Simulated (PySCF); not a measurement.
trans-Hydroxymethylene, H–C–O–H (CH₂O), a carbene and a higher-energy isomer of formaldehyde. Atoms are numbered in the order given.

```xyz
4

C      0.2257     0.7051     0.0000
O     -0.1553    -0.5468     0.0000
H      0.6325    -1.1094     0.0000
H     -0.7443     1.2528     0.0000
```
Charge 0, spin multiplicity 1.

Geometry optimised at ωB97X-D3(BJ)/def2-TZVPD.

Level of theory: B3LYP/def2-TZVPD run with PySCF.

ESP charges are fitted to the potential on shells at 1.4 to 2.0 van der Waals radii. Atomic charges (e):

```csv
atom,IAO,ESP fit,meta-Löwdin
C1,-0.16,-0.48,-0.13
O2,-0.37,-0.18,-0.33
H3,0.40,0.39,0.37
H4,0.13,0.27,0.09
```
